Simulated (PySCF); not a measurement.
³³S chemical shifts

In vacuum, one averaged value for each set of equivalent atoms, a single conformation, relativity neglected. GFN2-xTB geometry; GIAO PBE0/pcSseg-1 shieldings; PySCF.

Shieldings were converted by a linear fit to measured shifts: ³³S (scatter 33.3 ppm rms vs sulfate, solution or neat liquid). A few per cent of atoms miss by over 2 rms, more outside the fitted compound classes.

(1) Give the ³³S shifts of `CS[Si@](C#N)([SiH2]N)[SiH2]C#N`, `CCS[Si@@H](C)F`.

(2) Order these by ³³S shift, lowest first.
A. S[SiH2]Cl
B. CS[Si@](N)(C#N)[SiH2][SiH2]C#N
C. FC[SiH2]CCS
D. CC[C@H]1C=C(F)SC1

Answers

(1) 
```json
{"compound": "CS[Si@](C#N)([SiH2]N)[SiH2]C#N", "environment": "sulfur bonded to C, Si", "δ (ppm)": "-482"}
{"compound": "CCS[Si@@H](C)F", "environment": "sulfur bonded to C, Si", "δ (ppm)": "-363"}
```

(2) A (-494 ppm, sulfur bonded to Si, H), B (-433 ppm, sulfur bonded to C, Si), C (-345 ppm, thiol sulfur), D (-287 ppm, sulfide sulfur).

Time and hardware: 6 timed runs behind this (PBE0/pcSseg-1 NMR shielding; inputs of 6 to 19 atoms) needed 3.8 to 92 s of wall time each (median 35 s), on one thread of various Arm Neoverse processors (where recorded). Some hosts were shared with other jobs.
